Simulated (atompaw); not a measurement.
## Pseudopotential generation for europium (Eu): PAW (atompaw), PBE, scalar-relativistic.

The input file (atompaw 4.2.0.5):

```
Eu 63
GGA-PBE scalarrelativistic loggrid 2001 logderivrange -6 5 276
6 6 5 4 0 0
6 0 1
6 1 0
5 2 0
4 3 7
0 0 0
c
c
c
c
v
v
c
c
c
v
v
c
c
v
v
3
3.00 2.80 2.45 2.40
n
n
y
-0.15
n
y
1.8
n
bloechl sinc
bessel
PWSCFOUT
UPFDX 0.0125d0 UPFXMIN -7.d0 UPFZMESH 63.d0
END
```

Command:

```bash
atompaw < Eu.input > Eu.log
```

Output (summary file):

```
Completed calculations for Eu (AE)

 Exchange-correlation type: GGA, Perdew-Burke-Ernzerhof

 Radial integration grid is logarithmic
 r0 =   1.0731559E-04 h =   6.7608823E-03   n =      2001 rmax =   8.0000000E+01

 Scalar relativistic calculation

 AEatom converged in  39 iterations
   nz     =  63.00
   delta  =       4.728285818566E-15

 All Electron Orbital energies:
  n  l      occupancy      energy
  1  0      2.0000000E+00 -3.5556936E+03
  2  0      2.0000000E+00 -5.8426597E+02
  3  0      2.0000000E+00 -1.2892199E+02
  4  0      2.0000000E+00 -2.5956846E+01
  5  0      2.0000000E+00 -3.7420941E+00
  6  0      1.0000000E+00 -6.2671896E-01
  2  1      6.0000000E+00 -5.2057388E+02
  3  1      6.0000000E+00 -1.0910390E+02
  4  1      6.0000000E+00 -1.9439449E+01
  5  1      6.0000000E+00 -2.2054386E+00
  6  1      0.0000000E+00 -3.9244007E-01
  3  2      1.0000000E+01 -8.2624182E+01
  4  2      1.0000000E+01 -1.0363331E+01
  5  2      0.0000000E+00 -5.2388364E-01
  4  3      7.0000000E+00 -6.5422824E-01

 Total energy
   Total                    :   -21687.68426986885243

 ---
 Completed calculations for Eu (SC)

 Exchange-correlation type: GGA, Perdew-Burke-Ernzerhof

 Radial integration grid is logarithmic
 r0 =   1.0731559E-04 h =   6.7608823E-03   n =      2001 rmax =   8.0000000E+01

 Scalar relativistic calculation

 SCatom converged in   3 iterations
   nz     =  63.00
   delta  =       7.168090298613E-17

 Valence Electron Orbital energies:
  n  l      occupancy      energy
   5  0      2.0000000E+00 -3.7420941E+00
   6  0      1.0000000E+00 -6.2671896E-01
   5  1      6.0000000E+00 -2.2054386E+00
   6  1      0.0000000E+00 -3.9244007E-01
   5  2      0.0000000E+00 -5.2388364E-01
   4  3      7.0000000E+00 -6.5422824E-01

 Total energy
   Total                    :   -21687.68426983859899
   Valence                  :     -641.53247950910043

 PAW parameters:
       lmax =            3
         rc =    3.0130849334651644
        irc =         1516
   rc_shape =    2.8161005225189091
    rc_vloc =    2.4599228096074444
    rc_core =    2.4105294941607056
   Vloc: truncated form - Vps(r)=A.sin(qr)/r for r<rc
   Projector type: Bloechl + Gram-Schmidt ortho.
   Sinc^2 compensation charge shape zeroed at   2.8161E+00

 Number of basis functions     8
 No.   n  nodes  l      Energy         Cp coeff         Occ
  1    5    4    0   -0.3742094E+01  0.3131988E+01  0.2000000E+01
  2    6    5    0   -0.6267190E+00  0.8195697E+00  0.1000000E+01
  3    5    3    1   -0.2205439E+01  0.3945415E+01  0.6000000E+01
  4    6    4    1   -0.3924401E+00  0.3519532E+01  0.0000000E+00
  5    5    2    2   -0.5238836E+00  0.3117066E+01  0.0000000E+00
  6  999    3    2   -0.1500000E+00  0.1793174E+02  0.0000000E+00
  7    4    0    3   -0.6542282E+00  0.1298950E+02  0.7000000E+01
  8  999    1    3    0.1800000E+01  0.2017555E+02  0.0000000E+00

 Eigenvalues of overlap operator (in the basis of projectors):
    1        1.94422707E-02
    2        4.18353308E-01
    3        1.04844700E+00
    4        1.16564777E+00
    5        1.69410576E+00
    6        2.36850684E+00
    7        6.32313784E+00
    8        1.14497984E+02

 Orbital leakage outside PAW augmentation regions
   orb  is_core?  %out_of_sphere
   1 0    T           0.00
   2 0    T          -0.00
   3 0    T          -0.00
   4 0    T           0.00
   5 0    F           0.40
   6 0    F          74.16
   2 1    T           0.00
   3 1    T           0.00
   4 1    T           0.00
   5 1    F           2.37
   6 1    F          90.71
   3 2    T           0.00
   4 2    T           0.00
   5 2    F          36.50
   4 3    F           1.20

 Summary of PAW energies
   Total valence energy     :   -641.53247859855662
   Smooth energy            :     19.54594777188895
   One center               :   -661.07842637044553
   Smooth kinetic           :     21.20894601992266
   Vloc energy              :      5.59314210398498
   Smooth exch-corr         :     -9.67192128721344
   One-center xc            :   -474.04476284963204
```

The run took about 27 s on one core of a shared server CPU.
